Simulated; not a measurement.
Species: At L. Configuration: [Kr] (the NIST ground configuration). All-electron calculation, non-relativistic Kohn-Sham, TPSS, spin-polarised, spherical densities, point nucleus; meta-GGA in the generalised Kohn-Sham scheme; relativity is left out, which matters for an element this heavy. Program: a radial shooting solver on a logarithmic mesh with Libxc functionals.

Unscreened Slater integrals over Kohn-Sham orbitals (hartree). They are taken over the spin-up orbitals.

| integral | value |
|---|---|
| F0(4p,4p) | 2.5265 |
| F2(4p,4p) | 1.3185 |
| F0(4p,4s) | 2.5084 |
| G1(4p,4s) | 1.6834 |
| F0(4p,3d) | 3.2077 |
| F2(4p,3d) | 0.91808 |
| G1(4p,3d) | 0.29562 |
| G3(4p,3d) | 0.29911 |
| F0(4p,3p) | 3.1298 |
| F2(4p,3p) | 1.0058 |
| G0(4p,3p) | 0.26661 |
| G2(4p,3p) | 0.32362 |
| F0(4s,4s) | 2.4925 |
| F0(4s,3d) | 3.1553 |
| G2(4s,3d) | 0.27902 |
| F0(4s,3p) | 3.0820 |
| G1(4s,3p) | 0.31441 |
| F0(3d,3d) | 5.9675 |
| F2(3d,3d) | 3.0783 |
| F4(3d,3d) | 1.9895 |
| F0(3d,3p) | 5.4514 |
| F2(3d,3p) | 2.6059 |
| G1(3d,3p) | 2.7229 |
| G3(3d,3p) | 1.8339 |
| F0(3p,3p) | 5.1468 |
| F2(3p,3p) | 2.5976 |

Run time: the calculation behind this took 0.13 s of wall time on one thread (processor not recorded).
